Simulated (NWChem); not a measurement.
```tsv
	SMILES	formula	geometry optimised at
A	[SiH3][C@H](F)C#N	C2H4FNSi	PBE0/def2-SVP
B	FS(F)(F)F	SF4	PBE0/def2-SVP
C	C#CCCCl	C4H5Cl	PBE0/def2-SVP
D	C#C[Si@@H](N)F	C2H4FNSi	PBE0/def2-SVP
```

Rank by solvation free energy in water, lowest first, as NWChem gives it at PBE0/def2-SVP with SMD on gas-phase geometries. Flexible species stand in one conformer each, which need not be the lowest.

C (-2.8 kcal/mol), D (-2.0 kcal/mol), A (-1.1 kcal/mol), B (1.2 kcal/mol)
